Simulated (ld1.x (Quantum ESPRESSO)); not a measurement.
# LDA (PZ) RRKJ dataset for antimony (Sb), scalar-relativistic all-electron reference.

ld1.x (Quantum ESPRESSO) 7.5 input, shortened:

```
&input
   title='Sb', zed=51., rel=1, dft='PZ', iswitch=3,
   config='[Kr] 4d10 5s2 5p3 5d-2'
 /
 &inputp
   pseudotype=2, tm=.false., lloc=2,
   nlcc=.false.
 /
3
5S  1  0   2.00   0.00  1.50  1.50  0.0
5P  2  1   3.00   0.00  1.95  1.95  0.0
5D  3  2  -2.00   0.30  1.70  1.70  0.0
 &test
   configts(1)='5s2 5p3'
 /
```

All-electron outer shells of the reference configuration (LDA (PZ), scalar-relativistic, ld1.x):

```tsv
shell	level (eV)	outermost node (bohr)	outermost maximum (bohr)
4p	-101.60	0.39	0.76
4d	-33.55	0.38	0.84
5s	-13.09	0.95	1.88
5p	-5.00	1.04	2.32
```

(1) Does the generator finish with these settings?

Results:

(1) No. ld1.x (Quantum ESPRESSO) 7.5 stopped with "compute_chi: n is too large": the Bessel-function wave could not be built (negative determinant in compute_phi), and the routine for χ then failed on it.

Time and hardware: the run behind this lasted 0.81 s of wall time on one thread (processor not recorded).
